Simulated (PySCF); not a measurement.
C4H6BF, SMILES FB1C=CCC1.

Geometry: TPSSh-D3(BJ)/def2-SVP. This is a generated structure with no PubChem entry under its InChIKey; it may be hypothetical. The values are those of a single conformer.

Two levels are set side by side: TDA-PBE/def2-SVPD (PySCF) and TDA-M06-2X/def2-SVPD (PySCF). Vertical, same geometry. The lowest singlet is HOMO−1→LUMO 100 % with PBE and HOMO−1→LUMO 96 % with the other functional; states are paired by order. Differences are taken from unrounded values.

| quantity | TDA-PBE |
|---|---|
| lowest singlet excitation (eV) | 5.04 |
| lowest triplet excitation (TDA) (eV) | 4.01 |
| first bright state (f over 0.05) (eV) | 6.24 |
| its oscillator strength | 0.23 |

Problem. These are the TDA-PBE values. What does TDA-M06-2X give? (An estimate is asked for; the answer gives what the named calculation found.)

Solution. 
| quantity | TDA-M06-2X | TDA-PBE minus TDA-M06-2X |
|---|---|---|
| lowest singlet excitation (eV) | 5.78 | -0.74 |
| lowest triplet excitation (TDA) (eV) | 4.22 | -0.21 |
| first bright state (f over 0.05) (eV) | 6.68 | -0.44 |
| its oscillator strength | 0.29 | -0.07 |

Functionals without exact exchange tend to place singlet excitations lower, as here. Differences between two approximate levels are no errors against the true value.

Rough cost on one machine, each run with all the roots and properties that it gave: TDA-M06-2X against TDA-PBE about 10 times.
